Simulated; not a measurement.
Sc3+, 18 electrons, occupied as [He] 2s2 2p5.75 3s2 3p6 4p0.25 (fractional occupations, a model configuration).

All-electron calculation, non-relativistic Kohn-Sham, PBE, spin-polarised, spherical densities, point nucleus; open shells are filled with parallel spins first. Program: a radial shooting solver on a logarithmic mesh with Libxc functionals.

Energy parts (hartree):
| part | energy |
|---|---|
| total | -755.02097 |
| kinetic | 754.36306 |
| electron-nucleus | -1762.41210 |
| Hartree | 290.41887 |
| exchange-correlation | -37.39079 |

Orbitals (lengths in bohr, moments of r in powers of bohr):
orbital  occ.  eigenvalue (hartree)     <r^2>   <1/r>
1s up       1             -162.4300  0.007270   20.53
1s down     1             -162.4048  0.007268   20.53
2s up       1             -18.88170    0.1403   4.271
2s down     1             -18.83799    0.1405   4.267
2p up       3             -15.91037    0.1159   4.204
2p down  2.75             -15.85974    0.1162   4.201
3s up       1              -3.28094     1.260   1.337
3s down     1              -3.27542     1.261   1.336
3p up       3              -2.49540     1.437   1.230
3p down     3              -2.48940     1.437   1.229
4p up    0.25              -0.77893     10.59  0.4347

The highest occupied level is 4p up at -21.196 eV. Summed over all electrons, <r^2> = 14.76 bohr^2, which gives a Langevin (diamagnetic) susceptibility term of -11.7 x 10^-6 cm^3/mol. Spin moment in Bohr magnetons: 0.5.

The calculation behind this took 0.08 s on one thread (processor not recorded).
